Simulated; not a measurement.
Frontier orbitals of `N[Si@H](Cl)/C=C\[Si@@H](N)Cl`.

```
atom   x (Å)   y (Å)   z (Å)
  N1   1.048   1.356  -1.269
 Si2   0.904   1.564   0.408
 Cl3   2.389   0.611   1.521
  C4  -0.711   0.983   1.137
  C5  -1.478  -0.076   0.857
 Si6  -1.146  -1.437  -0.359
  N7   0.540  -1.619  -0.579
 Cl8  -2.090  -3.109   0.421
  H9   1.632   1.984  -1.798
 H10   1.049   0.416  -1.635
 H11   1.063   3.007   0.693
 H12  -1.068   1.650   1.926
 H13  -2.402  -0.194   1.425
 H14  -1.750  -1.240  -1.695
 H15   0.874  -2.259  -1.283
 H16   1.144  -1.635   0.231
```

Charge 0, multiplicity 1. The structure was optimised at the PBE0-D4/def2-TZVP level. It is one conformer, not always the lowest. Basis def2-TZVPP.

```tsv
functional	HOMO (eV)	LUMO (eV)	gap (eV)
PBE	-6.41	-2.36	4.05
revPBE	-6.35	-2.26	4.09
PBE0	-7.82	-1.44	6.38
r2SCAN0	-8.03	-1.37	6.66
CAM-B3LYP	-9.21	-0.29	8.92
LC-ωPBE	-10.64	0.80	11.44
ωB97M-V	-10.15	0.59	10.74
```

A quarter of exact exchange (PBE0) shifts PBE's HOMO by −1.40 eV and its LUMO by +0.91 eV; full exchange at long range (ωB97M-V) shifts them by −3.73 and +2.95 eV. The gap opens from 4.06 to 10.74 eV, since occupied levels lose self-interaction and empty ones feel all the electrons. A positive LUMO is unbound and depends on the basis.

LC-ωPBE has ω = 0.4 bohr⁻¹.

Wall times of runs on this molecule (16 atoms): PBE0-D4/def2-TZVPP single point, 17 s; LC-wPBE/def2-TZVPP single point, 18 s; B97M-V/def2-TZVPP single point, 20 s; wB97M-V/def2-TZVPP single point, 31 s; PBE0-D4/def2-TZVP relaxation, 2.6 min; PBE0-D4/def2-TZVP vibrational analysis, 3.2 min. They ran on one NVIDIA H100 GPU, with 3 threads (processor not recorded). Some GPUs were shared with other jobs. The program was a development build.
